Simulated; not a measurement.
Gas-phase electronic energies from the program, PBE0-D4/def2-TZVP geometries. CBS: MP2 limit from def2 TZ/QZ plus the TZ coupled-cluster correction, frozen cores. This one scheme is used for every species. Functionals use def2-TZVPP. B3LYP here is the variant with VWN-RPA as its local correlation; programs differ in this. def2 core potentials past Kr. For In outer-core shells are correlated without core-valence functions, which leaves a few kJ/mol of doubt a bond. Each species was taken in one conformer, which may not be the lowest. Close contacts that the SMILES don't draw, and that count in the energies: In···N 2.55 Å in `C[C](=N)[InH2]`.

`C[C](=N)[InH2]` + `N=C=O` → `O=C=[N][InH2]` + `CC=N`  (ligand exchange at the In–C bond)

CCSD(T)/CBS gives -24.5 kcal/mol.

Another level gave -26.0 kcal/mol. Which?
A. LDA (SPW92)/def2-TZVPP
B. PBE0-D4/def2-TZVPP
C. B3LYP-D4/def2-TZVPP
D. SCS-MP2/def2-TZVPP

D. SCS-MP2/def2-TZVPP -26.0, PBE0-D4 -23.3, B3LYP-D4 -24.2, LDA (SPW92) -18.7 kcal/mol.

Largest T1 diagnostic among the species: 0.018.

From r2SCAN to r2SCAN0 (25 % exact exchange), in def2-TZVPP and without D4, ΔE moves by −1.4 kcal/mol. Leaving LDA and LC-ωPBE aside and taking each functional with its dispersion term where it has one, the values, not all of them listed here, spread over 5.5 kcal/mol, from BHLYP-D4 to PBE-D4. LDA lies +3.0 kcal/mol from PBE without D4. The D4 term adds +0.8 kcal/mol with B3LYP and +0.5 kcal/mol with PBE0; it sums over pairs of atoms, weighted by their polarisabilities, and B3LYP, whose exchange is more repulsive, gets the larger term.

CCSD(T)/CBS has its own doubt, a few kJ/mol and more with outer-core shells, so smaller differences from it don't rank the levels.

Wall times of runs on species here (4 to 10 atoms): PBE0-D4/def2-TZVPP single point (4 runs), 0.8 to 3.9 s each; BHLYP-D4/def2-TZVPP single point (4 runs), 1 to 4.3 s each; CCSD(T)/def2-TZVPP single point (4 runs), 3.2 s to 3.2 min each; PBE0-D4/def2-TZVP vibrational analysis (4 runs), 16 s to 3.3 min each. They ran on 2 to 4 threads of Arm Neoverse N1 or Intel Xeon 6975P-C (where recorded). Some hosts were shared with other jobs. The program was a development build.
